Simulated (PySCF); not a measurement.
Excited states between 380 and 750 nm. Vertical TDDFT excitations of isolated species (PySCF; the level stands beside each; core orbitals frozen in the response), one conformer each, no solvent.

1. `C(=C)C(=O)C=C`
2. `c1(oc(c(n1)C#N)F)C`
3. `C#C[Si@@H](Cl)SC(C)=S`
4. `O=CC1=CCC1`
5. `C([Si@@H](Cl)OCC=C)Cl`
6. `O=CC1=NN=CC(F)=C1`
7. `C=C1C=COC1`
8. `[Na][SH]`
9. `CCCSCC`

For which of them does the calculation put a singlet between 380 and 750 nm?

3, 6 and 8.

1. (CAM-B3LYP/def2-SVPD on a GFN2-xTB geometry) 364 nm (f 0.000); 225 nm (f 0.010); 221 nm (f 0.489); 184 nm (f 0.000); 175 nm (f 0.001). No computed singlet lies in the visible range (380 to 750 nm); the lowest, at 364 nm, stands 0.15 eV above its violet end (3.26 eV); a Tamm–Dancoff triplet lies at 416 nm, without intensity as long as spin–orbit coupling is left out.
2. (CAM-B3LYP/def2-SVPD on a GFN2-xTB geometry) 204 nm (f 0.126); 189 nm (f 0.000); 186 nm (f 0.277); 185 nm (f 0.004); 183 nm (f 0.000).
3. (PBE0/def2-SVPD on a GFN2-xTB geometry) 438 nm (f 0.000); 278 nm (f 0.054); 267 nm (f 0.070); 243 nm (f 0.027); 241 nm (f 0.009). S1 lies in the visible range (380 to 750 nm), at 438 nm, dark in the vertical dipole picture (f under 0.0005); light of that wavelength is violet to blue, and its complementary colour is yellow-green to yellow; a Tamm–Dancoff triplet lies at 512 nm, without intensity as long as spin–orbit coupling is left out.
4. (PBE0/def2-SVPD on a GFN2-xTB geometry) 349 nm (f 0.000); 219 nm (f 0.362); 198 nm (f 0.000); 184 nm (f 0.001); 172 nm (f 0.014). No computed singlet lies in the visible range (380 to 750 nm); the lowest, at 349 nm, stands 0.29 eV above its violet end (3.26 eV); a Tamm–Dancoff triplet lies at 413 nm, without intensity as long as spin–orbit coupling is left out.
5. (PBE0/def2-SVPD on a GFN2-xTB geometry) 191 nm (f 0.027); 179 nm (f 0.051); 177 nm (f 0.009); 174 nm (f 0.002); 170 nm (f 0.004).
6. (PBE0/def2-SVPD on a GFN2-xTB geometry) 402 nm (f 0.000); 351 nm (f 0.000); 335 nm (f 0.003); 243 nm (f 0.000); 233 nm (f 0.019). S1 lies in the visible range (380 to 750 nm), at 402 nm, dark in the vertical dipole picture (f under 0.0005); light of that wavelength is violet, and its complementary colour is yellow-green; a Tamm–Dancoff triplet lies at 445 nm, without intensity as long as spin–orbit coupling is left out.
7. (wB97X-D/def2-SVPD on a GFN2-xTB geometry) 245 nm (f 0.361); 205 nm (f 0.001); 187 nm (f 0.024); 179 nm (f 0.010); 177 nm (f 0.000).
8. (B3LYP/def2-SVPD on a PBE0-D3(BJ)/def2-SVP geometry) 530 nm (f 0.012); 388 nm (f 0.153); 302 nm (f 0.001); 284 nm (f 0.060); 275 nm (f 0.052). 2 computed singlets (S1 to S2) lie in the visible range (380 to 750 nm), the largest f among them at 388 nm, f = 0.153; light of that wavelength is violet, and its complementary colour is yellow-green; a Tamm–Dancoff triplet lies at 553 nm, without intensity as long as spin–orbit coupling is left out.
9. (B3LYP/def2-SVPD on a PBE0-D3(BJ)/def2-SVP geometry) 230 nm (f 0.006); 223 nm (f 0.022); 208 nm (f 0.022); 198 nm (f 0.007); 190 nm (f 0.029).

Wall time of the runs: TDDFT wB97X-D/def2-SVPD (12 atoms), 38 s; TDDFT B3LYP/def2-SVPD (2 runs, 3 to 18 atoms), 2.3 to 76 s each; TDDFT PBE0/def2-SVPD (4 runs, 12 to 16 atoms), 30 s to 1.8 min each; TDDFT CAM-B3LYP/def2-SVPD (2 runs, 12 atoms), 20 s to 1.9 min each. They ran on one thread of various Arm Neoverse and Intel Xeon processors (where recorded). The times give a sense of scale, and aren't a controlled comparison. Some hosts were shared, so the times are rough.
